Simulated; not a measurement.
Species: Sg6+. Configuration: [Rn] 5f14. All-electron calculation, scalar-relativistic Kohn-Sham, r2SCAN, spin-polarised, spherical densities, finite nucleus; meta-GGA in the generalised Kohn-Sham scheme; Fermi nuclear charge, rms radius 5.97 fm (estimated from 0.836 A^(1/3) + 0.57 fm). Program: a radial shooting solver on a logarithmic mesh with Libxc functionals.

Normalised radial functions P(r) = r R(r), r in bohr:

r               5d       6s       6d
0.0004726   0.0000   0.0777   0.0000
0.0007396   0.0000   0.1003   0.0000
0.001148    0.0001   0.1253   0.0000
0.001798    0.0003   0.1510   0.0001
0.002813    0.0009   0.1699   0.0003
0.004404    0.0028   0.1685   0.0010
0.006837    0.0086   0.1272   0.0031
0.0107      0.0259   0.0243   0.0095
0.01675     0.0736  -0.1310   0.0268
0.02601     0.1843  -0.2452   0.0671
0.04071     0.3905  -0.1422   0.1419
0.06371     0.5947   0.2117   0.2150
0.09972     0.4176   0.2949   0.1468
0.1548     -0.3797  -0.2808  -0.1449
0.2424     -0.8076  -0.3006  -0.2774
0.3793      0.3861   0.6217   0.1895
0.589       1.4482   0.0105   0.4135
0.9219      0.8615  -1.1521  -0.2971
1.443       0.1642  -0.7370  -0.8861
2.258       0.0081  -0.1213  -0.6009
3.507       0.0001  -0.0038  -0.1367
5.489       0.0000  0.0000  -0.0063

5d: eigenvalue -266.61 eV, 2 radial nodes at r = 0.129, 0.341 bohr, <r> = 0.662 bohr, 90 % of the charge inside 0.957 bohr. 6s: eigenvalue -161.23 eV, 5 radial nodes at r = 0.0116, 0.0497, 0.129, 0.280, 0.591 bohr, <r> = 1.07 bohr, 90 % of the charge inside 1.51 bohr. 6d (empty): eigenvalue -63.741 eV, 3 radial nodes at r = 0.128, 0.329, 0.794 bohr, <r> = 1.72 bohr, 90 % of the charge inside 2.48 bohr.

Run time: the run behind this took 0.32 s on one thread (processor not recorded).
